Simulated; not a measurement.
`N[SiH2]C(O)=[Se]`, relaxed with RKS PBE0-D4/def2-TZVP in the Gaussian-basis code of the program from a GFN2-xTB geometry. The force threshold is 0.005 eV/Å; the program also tests the step.

The species carries charge 0 and has multiplicity 1.

Start:

```xyz
10

N    -0.011   -1.802   -0.107
Si   -0.064   -0.370    0.823
C     0.012    1.037   -0.473
O    -0.406    2.191    0.010
Se    0.613    0.897   -2.142
H     0.415   -1.787   -1.022
H     0.086   -2.704    0.325
H    -1.354   -0.266    1.498
H     1.054   -0.101    1.738
H    -0.345    2.907   -0.649
```

Q: How much energy does the relaxation release, and in how many steps? (Estimate.)

A: the program gave: 4.80 kJ/mol, in 17 steps, 3 of them rejected.

Q: Which bonds change most? (Estimate.)

A: The calculation gave: Si2–H8 from 1.460 to 1.485 Å; Si2–H9 from 1.469 to 1.492 Å; Si2–C3 from 1.914 to 1.901 Å; N1–Si2 from 1.708 to 1.701 Å.

Q: Give the relaxed structure. (Estimate.)

A: the program gave:
```xyz
10

N     0.006   -1.805   -0.130
Si   -0.048   -0.363    0.771
C    -0.019    1.076   -0.471
O    -0.473    2.222    0.011
Se    0.654    0.912   -2.107
H     0.581   -1.851   -0.957
H    -0.144   -2.704    0.294
H    -1.292   -0.321    1.580
H     1.100   -0.073    1.678
H    -0.365    2.908   -0.671
```

Wall times of runs on this molecule (10 atoms): PBE0-D4/def2-TZVP relaxation, 81 s; PBE0-D4/def2-TZVP vibrational analysis, 3 min. They ran on 4 threads of Arm Neoverse V1. The hosts were shared, so the times are rough. The program was a development build.
